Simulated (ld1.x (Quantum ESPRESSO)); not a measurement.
**PBE ultrasoft dataset for uranium, scalar-relativistic all-electron reference.**

U (Z = 92), ultrasoft, made with ld1.x (Quantum ESPRESSO) 7.5 (PBE, scalar-relativistic). Core [Xe] 4f14 5d10, reference 5f3 6s2 6p6 6d1 7s2 7p0. Waves: 6s (bound): rcut 1.85, rcutus 2.20 bohr; 7s (bound): rcut 1.85, rcutus 2.20 bohr; 6p (bound): rcut 2.35, rcutus 2.80 bohr; 7p (bound, empty): rcut 2.35, rcutus 2.80 bohr; 6d (bound): rcut 2.75, rcutus 3.15 bohr; 6d channel at 0.2 Ry: rcut 2.75, rcutus 3.15 bohr; 5f (bound): rcut 1.70, rcutus 2.10 bohr; 5f channel at 4.85 Ry: rcut 1.70, rcutus 2.10 bohr. Local part: all-electron potential smoothed inside 2.60 bohr (lloc = -2). Core correction: a·sin(br)/r model core inside 1.65 bohr. Augmentation charge: built from norm-conserving waves at rcut, not smoothed further.

All-electron outer shells of the reference configuration (PBE, scalar-relativistic, ld1.x):

```tsv
shell	level (eV)	outermost node (bohr)	outermost maximum (bohr)
5p	-207.22	0.41	0.71
5d	-98.98	0.43	0.80
6s	-47.86	0.78	1.35
6p	-23.24	0.89	1.61
7s	-4.23	1.75	3.50
5f	-3.34	0.44	1.05
6d	-2.33	1.07	2.41
7p	-1.15	2.22	4.97
```

Task: Is the overlap operator S = 1 + Σ q|β⟩⟨β| positive definite (Bessel basis up to 400 Ry)?

Result: Yes: its lowest eigenvalue is 0.15 (s channel).

Its largest configuration-test error is +836 meV (5f3 6s2 6p6 6d1 7s1 7p0). Test run stopped at test 2 of 7 (negative rho).

An occupied level of the Bessel-basis test differs from the generator's by 0.64 Ry, so cutoffs and ghosts were not judged. The potential misses its own reference levels by up to 1.3 eV, so it is not fit for use.

Cost: the calculation behind this took 3 s of wall time on one thread (processor not recorded).
